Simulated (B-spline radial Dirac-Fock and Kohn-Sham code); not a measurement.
# Auger decay of the M5 hole in Sg⁺

System: seaborgium as Sg⁺ in the configuration [Rn] 5f14 6d3 7s2 (predicted ground configuration).

Input file task.json (cfg lists n, l and occupation; rrms is the nuclear radius in fm):

```json
{"items": [{
  "Z": 106,
  "q": 1,
  "cfg": [[1, 0, 2], [2, 0, 2], [2, 1, 6], [3, 0, 2], [3, 1, 6], [3, 2, 10], [4, 0, 2], [4, 1, 6], [4, 2, 10], [4, 3, 14], [5, 0, 2], [5, 1, 6], [5, 2, 10], [5, 3, 14], [6, 0, 2], [6, 1, 6], [6, 2, 3], [7, 0, 2]],
  "A": 269,
  "rrms": 5.9666,
  "do": ["binding", "quiet", "decay"],
  "holes": ["K", "L1", "L2", "L3", "M1", "M2", "M3", "M4", "M5", "N1", "N2", "N3", "N4", "N5", "N6", "N7"]
}]}
```

Command: `python xray_run.py task.json out`

These are calculated numbers from a radial finite-basis atomic code; the model is independent-particle radiative and Coulomb Auger rates from relativistic LDA hole-state orbitals, with Dirac-Fock energies. Kinetic energies are configuration averages from the vacuum level; the two-hole energies are estimated from single-hole states.

```
transition  kinetic energy (eV)  width (meV)  share (%)
   M5-N1N5               1541.8          148        2.9
   M5-N2N5               1765.4          145        2.9
   M5-N1N7               2024.7         97.1        1.9
   M5-N2N7               2249.3         75.6        1.5
   M5-N3N5               2303.2          195        3.9
   M5-N4N5               2647.7          287        5.7
   M5-N5N5               2739.8          310        6.1
   M5-N4N7               3132.4          178        3.5
   M5-N5N6               3198.5          283        5.6
   M5-N5N7               3226.9          459        9.1
   M5-N5O2               3497.1         37.5        0.7
   M5-N5O3               3642.5         51.4        1.0
   M5-N6N7               3682.2          846       16.7
   M5-N7N7               3709.2          572       11.3
   M5-N4O5               3718.3         41.3        0.8
   M5-N5O4               3787.2         63.3        1.3
   M5-N5O5               3809.5          113        2.2
   M5-N5O6               3978.5         41.5        0.8
   M5-N5O7               3982.5         63.3        1.3
   M5-N6O5               4269.9         38.1        0.8
   M5-N7O5               4295.5         77.6        1.5
   M5-N6O7               4443.3         88.0        1.7
   M5-N7O6               4464.7          112        2.2
   M5-N7O7               4468.9          136        2.7
```

The listed channels hold 88 % of the non-radiative rate. Summed by principal shells, of 5.05 eV in all: MNN 74.6 %, MNO 22.5 %, MOO 1.7 %, MNP 1.0 %.
